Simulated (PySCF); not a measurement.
Bonds: Cu1-C2 1.824 Å, Cu1-N8 1.815 Å, C2-N3 1.164 Å, N3-C4 1.406 Å, N8-C9 1.188 Å, C9-S10 1.599 Å. C4 carries H5, H6, H7.

Geometry: PBE0-D3(BJ)/def2-SVP; GIAO absolute shieldings from PySCF 2.14.0 with density-fitted response routines, gas phase, non-relativistic, averaged over equivalent atoms.

At PBE0/pcSseg-1 (pcSseg-2 on Cu) (197 basis functions, 76 s wall time on 1 thread of an Arm Neoverse N1, shared host):
| atoms | σ (ppm) |
| --- | --- |
| Cu1 | 1016.6 |
| C9 | 35.9 |
| C2 | 37.0 |
| C4 | 157.9 |
| N3 | 96.0 |
| N8 | 113.3 |
| H5/H6/H7 | 27.93 |
| S10 | 766.0 |

Question: What do these become at B3LYP/pcSseg-1 (pcSseg-2 on Cu)?

Answer: 
```json
{"atoms": "Cu1", "σ at B3LYP/pcSseg-1 (pcSseg-2 on Cu)": "976.6", "change": "-40.0"}
{"atoms": "C9", "σ at B3LYP/pcSseg-1 (pcSseg-2 on Cu)": "31.1", "change": "-4.8"}
{"atoms": "C2", "σ at B3LYP/pcSseg-1 (pcSseg-2 on Cu)": "32.8", "change": "-4.2"}
{"atoms": "C4", "σ at B3LYP/pcSseg-1 (pcSseg-2 on Cu)": "152.9", "change": "-5.0"}
{"atoms": "N3", "σ at B3LYP/pcSseg-1 (pcSseg-2 on Cu)": "93.5", "change": "-2.5"}
{"atoms": "N8", "σ at B3LYP/pcSseg-1 (pcSseg-2 on Cu)": "109.2", "change": "-4.1"}
{"atoms": "H5/H6/H7", "σ at B3LYP/pcSseg-1 (pcSseg-2 on Cu)": "28.05", "change": "+0.12"}
{"atoms": "S10", "σ at B3LYP/pcSseg-1 (pcSseg-2 on Cu)": "754.9", "change": "-11.1"}
```

The largest change is at Cu1 (Cu bonded to C, N). Cost: 197 basis functions, 53 s wall time on 1 thread of an Arm Neoverse N1, shared host. The order of the carbon signals is the same at both levels.
